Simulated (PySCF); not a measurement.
A PySCF script (with the pyscf-properties extension) for the NMR shieldings of `FB(Br)C1CCCC1`, C5H9BBrF, on a GFN2-xTB geometry:

```python
import basis_set_exchange as bse
import numpy as np
from pyscf import gto, dft
from pyscf.prop import nmr

atoms = """
F     2.847805   -0.632442    0.360994
B     2.043132   -0.823665   -0.664187
Br    2.820649   -1.641478   -2.167509
C     0.529929   -0.380347   -0.592192
C    -0.246174   -1.022481    0.576573
C    -1.501975   -0.155294    0.720396
C    -1.124535    1.228883    0.162851
C     0.338885    1.118263   -0.279091
H    -0.008983   -0.603944   -1.520001
H     0.357551   -0.967802    1.484356
H    -0.485025   -2.068621    0.387513
H    -2.321239   -0.585548    0.144592
H    -1.819695   -0.101682    1.760335
H    -1.754348    1.478212   -0.691023
H    -1.247426    2.014514    0.906463
H     1.003896    1.404314    0.537966
H     0.560556    1.751146   -1.137945
"""
names = dict.fromkeys(["F", "B", "Br", "C", "H"], "pcSseg-1")
basis = {el: gto.basis.parse(bse.get_basis(n, elements=[el], fmt="nwchem")) for el, n in names.items()}
mol = gto.M(atom=atoms, basis=basis, charge=0, verbose=0)
mf = dft.RKS(mol, xc="PBE0")
mf.grids.level = 2
mf.grids.alignment = dft.numint.BLKSIZE   # the property module wants whole blocks of grid points
mf.conv_tol = 1e-9
mf.kernel()

calc = nmr.RKS(mf)   # GIAO
C = mf.mo_coeff
Co = C[:, mf.mo_occ > 0]
resp = mf.gen_response(singlet=True, hermi=2)
def vind(x):   # induced exchange potential for any number of trial vectors
    d = np.einsum("pi,xij,qj->xpq", C, 2 * x.reshape(-1, C.shape[1], Co.shape[1]), Co, optimize=True)
    return np.einsum("xpq,pi,qj->xij", resp(d - d.transpose(0, 2, 1)), C, Co, optimize=True).ravel()
mo1, _ = nmr.rhf.solve_mo1(calc, with_cphf=vind)
sigma = calc.kernel(mo1)
for i, s in enumerate(sigma):   # ppm
    print("%2d %-2s %9.2f" % (i, mol.atom_pure_symbol(i), np.trace(s) / 3))
```

Question: Give the expected output.

Answer: 
```
 0 F     184.28
 1 B      46.77
 2 Br   2263.26
 3 C     144.43
 4 C     152.79
 5 C     159.38
 6 C     159.29
 7 C     152.75
 8 H      30.12
 9 H      30.22
10 H      29.82
11 H      30.05
12 H      29.83
13 H      30.05
14 H      29.82
15 H      30.22
16 H      29.82
```

These numbers come from an equivalent density-fitted implementation of the same equations, which agrees with the script to about 0.01 ppm for H and up to a few tenths of a ppm for heavy atoms, so last digits may differ.

Relativistic effects, spin–orbit coupling among them, are left out; they matter for Br and for the light atoms bonded to it.

Size and cost of the density-fitted run: 205 basis functions, 82 s wall time on 1 thread of an Arm Neoverse N1, shared host; peak memory 0.93 GiB.
